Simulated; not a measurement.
trans-PdH2(CNMe)2 (C₄H₈N₂Pd). Total charge 0; singlet. Geometry PBE-D4/def2-SVP, basis def2-TZVP.

| run | HOMO (eV) | LUMO (eV) |
| --- | --- | --- |
| A | -4.93 | -1.77 |
| B | -5.86 | -0.90 |
| C | -6.72 | 0.02 |
| D | -5.16 | -1.60 |

In the def2 sets Pd takes a core potential; there is no spin–orbit coupling.

Question: The runs used BHLYP, PBE, PBE0, r2SCAN. Estimate which is which.

Answer: A PBE (0 % exact exchange); B PBE0 (25 % exact exchange); C BHLYP (50 % exact exchange); D r2SCAN (0 % exact exchange). Exact exchange lowers occupied and raises empty levels; among semilocal functionals meta-GGAs tend to open the gap a little, and such runs are hard to tell apart. The gap grows from 3.16 eV (PBE) to 6.75 eV (BHLYP).

Run times: 4 timed runs behind this (inputs of 15 atoms) needed 3.8 to 8 s of wall time each, on 4 threads of Intel Xeon Platinum 8259CL. The hosts were shared with other jobs. The program was a development build.
